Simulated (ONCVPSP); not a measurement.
**Pseudopotential generation for platinum: ONCV, LDA (Perdew-Wang 92), scalar-relativistic.**

Input for ONCVPSP 4.0.1:

```
# ATOM AND REFERENCE CONFIGURATION
# atsym  z   nc   nv     iexc    psfile
  Pt 78.00   10    4  -001012      upf
#
#   n    l    f
    1    0    2.00
    2    0    2.00
    2    1    6.00
    3    0    2.00
    3    1    6.00
    3    2   10.00
    4    0    2.00
    4    1    6.00
    4    2   10.00
    4    3   14.00
    5    0    2.00
    5    1    6.00
    5    2    9.00
    6    1    1.00
#
# PSEUDOPOTENTIAL AND OPTIMIZATION
# lmax
    2
#
#   l,   rc,      ep,       ncon, nbas, qcut
    0    1.50    0.00    5    7    6.20
    1    2.10    0.00    5    9    8.00
    2    2.30    0.00    3    8    8.30
#
# LOCAL POTENTIAL
# lloc, lpopt,  rc(5),   dvloc0
    4    3    1.30    3.00
#
# VANDERBILT-KLEINMAN-BYLANDER PROJECTORs
# l, nproj, debl
    0    2    0.60
    1    2    3.90
    2    2    3.50
#
# MODEL CORE CHARGE
# icmod, fcfact, rcfact
    3    3.50    1.25
#
# LOG DERIVATIVE ANALYSIS
# epsh1, epsh2, depsh
   -5.00    5.00    0.04
#
# OUTPUT GRID
# rlmax, drl
    6.00    0.01
#
# TEST CONFIGURATIONS
# ncnf
    4
# nvcnf
#   n    l    f
    5
    5    0    2.00
    5    1    6.00
    5    2    9.00
    6    1    0.00
    6    0    1.00
#
    4
    5    0    2.00
    5    1    6.00
    5    2    9.00
    6    1    0.00
#
    4
    5    0    2.00
    5    1    6.00
    5    2    8.00
    6    1    0.00
#
    5
    5    0    2.00
    5    1    6.00
    5    2    8.00
    6    1    0.00
    6    0    1.00
#
```

Command:

```bash
oncvpsp.x < Pt.dat > Pt.out
```

Output (shortened: citation, most of the input echo, consistency checks and plot data are left out):

```
ONCVPSP  (Optimized Norm-Conservinng Vanderbilt PSeudopotential)
scalar-relativistic version 4.0.1

test_data: must have ncon+3 <= nbas <= ncon+5, l=   0
 for nproj=2
ERROR: test_data found   1 ERROR; stopping
```

The run stopped because the input breaks a rule of the program on the basis size: nbas must lie between ncon + 3 and ncon + 5.

The run took about 0.02 s on one core of a shared server CPU.
